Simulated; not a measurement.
CNO, charge -1, singlet, geometry from GFN2-xTB (a state made from the parent by changing its charge) (a gas-phase anion, which may not be bound at this level). Base run: CCSD(T)/cc-pVDZ.

The input:
Input:
```yaml
crystal:
  periodic: [false, false, false]
  atoms:
    - {symbol: N, position_ang: [-0.00000000, -0.00000000, -1.24096110]}
    - {symbol: C, position_ang: [-0.00000000, -0.00000000, -0.07274307]}
    - {symbol: O, position_ang: [0.00000000, 0.00000000, 1.14039827]}
basis:
  gaussian:
    orbitals: cc-pVDZ
total_charge: -1
magnetization: {spin_polarized: false}
correlation: {method: ccsd_t}
```

Each row names what was changed in the base input (with any setting that the change needs).

```csv
change,ΔE vs base (mEh),MP2 correlation (Eh),CC correlation without the perturbative part (Eh),basis functions
base,0.000,-0.45932,-0.46120,42
electrons = outside_noble_gas,0.000,-0.45932,-0.46120,42
lower_state_search = off,0.000,-0.45932,-0.46120,42
diis_vectors = 4,0.000,-0.45932,-0.46120,42
"fitting = cc-pVTZ-JKFIT (mean field), cc-pVTZ-RIFIT (correlation)",0.104,-0.45930,-0.46118,42
reference functional = pbe0,0.851,-,-0.47270,42
method = bccd_t,-0.226,-0.45932,-0.45958,42
diis_vectors = 2,0.000,-0.45932,-0.46120,42
method = bccd,18.948,-0.45932,-0.45958,42
method = rpa,2.316,-,-,42
```

A gas-phase anion may not be bound at this level; its values then depend on the basis.
